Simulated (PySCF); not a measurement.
An excited-state job on `C=C[Si@@H]([AsH2])O[SiH3]`.

Method: TDDFT PBE0/def2-SVPD, vertical, gas phase, core orbitals frozen in the response (PySCF 2.14.0, density-fitted response routines). Geometry: GFN2-xTB. A driver script takes a list of jobs; this job's settings line and coordinates (Å) are shown.

Command:
```bash
OMP_NUM_THREADS=1 python probes_run.py task.json out
```

Input:
```
{"job": {"kind": "uv", "xc": "PBE0", "basis": "def2-SVPD", "nstates": 6, "ntriplets": 2}, "charge": 0, "multiplicity": 1}
C      2.558525    -0.529193    -0.517208
C      1.348467    -0.804036    -0.060532
Si     0.010804     0.508665     0.192372
As     0.480790     2.410089    -1.043784
O     -1.398060    -0.055426    -0.414182
Si    -2.555216    -1.186301    -0.424499
H      2.844165     0.487180    -0.764768
H      3.322091    -1.277622    -0.665872
H      1.101372    -1.832956     0.171202
H     -0.203196     0.640041     1.647251
H     -0.494005     3.245974    -0.271117
H      1.556269     2.819868    -0.074204
H     -3.496740    -0.846538     0.640794
H     -3.131644    -1.076530    -1.760980
H     -1.948035    -2.495225    -0.182041
```

**Question.** Estimate the output.

**Answer.** 
```
coarse grid: 57944 points
cycle   1  E = -2970.3870885313  dE = -2.609e-01  |g| = 7.619e-01  |ddm| = 5.467e+00
cycle   2  E = -2970.1754004722  dE =  2.117e-01  |g| = 1.272e+00  |ddm| = 2.484e+00
cycle   3  E = -2970.4963300379  dE = -3.209e-01  |g| = 1.205e-01  |ddm| = 1.645e+00
cycle   4  E = -2970.4992771964  dE = -2.947e-03  |g| = 4.258e-02  |ddm| = 2.526e-01
cycle   5  E = -2970.4997821909  dE = -5.050e-04  |g| = 8.548e-03  |ddm| = 8.120e-02
cycle   6  E = -2970.4997988300  dE = -1.664e-05  |g| = 2.656e-03  |ddm| = 1.447e-02
cycle   7  E = -2970.4998004830  dE = -1.653e-06  |g| = 8.295e-04  |ddm| = 4.221e-03
final grid: 118904 points
cycle   8  E = -2970.4997846104  dE =  2.548e-07  |g| = 1.420e-03  |ddm| = 1.117e-02
cycle   9  E = -2970.4997834198  dE =  1.191e-06  |g| = 2.535e-03  |ddm| = 5.016e-03
cycle  10  E = -2970.4997851613  dE = -1.741e-06  |g| = 7.374e-05  |ddm| = 3.158e-03
cycle  11  E = -2970.4997851626  dE = -1.251e-09  |g| = 1.531e-05  |ddm| = 1.160e-04
cycle  12  E = -2970.4997851626  dE = -6.276e-11  |g| = 6.320e-06  |ddm| = 3.314e-05
converged SCF energy = -2970.4997851626

Static polarisability (au): isotropic 110.566, principal 92.052 114.904 124.741

Singlet excitations
state   eV       nm        f      main configurations
  1   5.7445    215.8   0.00822   H->L 0.94
  2   6.2243    199.2   0.00267   H-2->L 0.86
  3   6.3337    195.8   0.03680   H->L+1 0.54, H->L+2 0.34
  4   6.6121    187.5   0.01913   H->L+2 0.56, H->L+1 0.31
  5   6.7964    182.4   0.08289   H-1->L 0.62, H-3->L 0.12, H-1->L+1 0.09
  6   6.8592    180.8   0.14376   H->L+4 0.51, H->L+3 0.24

Triplet excitations (Tamm-Dancoff, eV): 4.3196 5.4708
```

The SCF starts on a coarse grid where the log names one; the energy can jump when the final grid takes over, and dE then counts from the start density on the new grid. H and L stand for HOMO and LUMO; the number after each pair is its weight.

**Question.** Give the mean polarisability as a volume in Å³, and the ratio of the largest to the smallest principal value.

**Answer.** 110.566 au × 0.148185 = 16.38 Å³; 124.741/92.052 = 1.36.

**Question.** Which computed singlet has the largest oscillator strength, and what do all of them sum to?

**Answer.** State 6 at 6.86 eV (181 nm), f = 0.144; the 6 states sum to 0.293.

Main results: HOMO -7.45 eV, LUMO -0.62 eV; lowest singlet 5.74 eV; lowest triplet 4.32 eV (Tamm–Dancoff); mean polarisability 110.6 au.

 Relativistic effects, spin–orbit coupling among them, are left out although an element past zinc is present.

**Question.** Estimate the wall time. Hardware: an Arm Neoverse V1 with one thread, no GPU, shared host with 32 logical CPUs at a one-minute load of 8.4. And the peak memory of the process?

**Answer.** About 47 s (density and orbital grids were written too), with 0.86 GiB resident at the peak, the Python interpreter and its libraries included.

One conformer stands for the species.
Labels such as C1 count atoms from 1, the log's own numbers from 0.
